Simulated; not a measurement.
Cu(AsMe3)Me (C4H12AsCu) was relaxed with PBE-D4 (def2-SVP) in these states: charge +1 doublet, neutral singlet. The geometries follow in no particular order.

A:

```
atom   x (Å)   y (Å)   z (Å)
 Cu1   0.126   0.352   1.821
 As2  -0.030  -0.086  -0.440
  C3   1.081   0.991  -1.653
  C4   0.434  -1.896  -1.051
  C5  -1.791   0.132  -1.288
  H6   0.919   0.691  -2.707
  H7   2.146   0.853  -1.386
  H8   0.823   2.060  -1.526
  H9   1.480  -2.117  -0.766
 H10  -0.229  -2.628  -0.550
 H11   0.321  -1.983  -2.150
 H12  -2.516  -0.542  -0.793
 H13  -2.131   1.176  -1.151
 H14  -1.740  -0.105  -2.369
 C15   0.256   0.717   3.702
 H16  -0.293  -0.040   4.304
 H17  -0.169   1.713   3.956
 H18   1.314   0.711   4.047
```

B:

```xyz
18

Cu    1.2481   -0.1064   -1.3662
As   -0.3545    0.0306    0.3889
C    -1.3569   -1.6143    0.6857
C     0.4048    0.4551    2.1330
C    -1.7252    1.3889    0.1152
H    -2.0739   -1.4568    1.5152
H    -0.6587   -2.4316    0.9480
H    -1.9073   -1.8843   -0.2353
H     1.1335   -0.3264    2.4202
H     0.9175    1.4344    2.0857
H    -0.4101    0.4974    2.8820
H    -1.2494    2.3843    0.0325
H    -2.2825    1.1708   -0.8155
H    -2.4213    1.3795    0.9767
C     2.5651   -0.2200   -2.8111
H     3.1160    0.7351   -2.7032
H     1.9226   -0.3033   -3.7099
H     3.1322   -1.1330   -2.5418
```

**Question.** Judge from the bond lengths which geometry belongs to which state (an estimate).

**Answer.** A is the neutral singlet (Cu1–As2 2.309 Å, Cu1–C15 1.920 Å, As2–C4 1.966 Å); B is the charge +1 doublet (Cu1–As2 2.381 Å, Cu1–C15 1.958 Å, As2–C4 1.949 Å).

Of two timed runs behind this (PBE-D4/def2-SVP relaxation; inputs of 18 atoms), the shorter needed 12 s of wall time and the longer 22 s, on 4 threads of Arm Neoverse V1. Launch command: `dft run in.yaml --threads 4 --pin off --events-out ev --progress --plain --max-ram 4787MiB`. The hosts were shared, and the program was a development build.
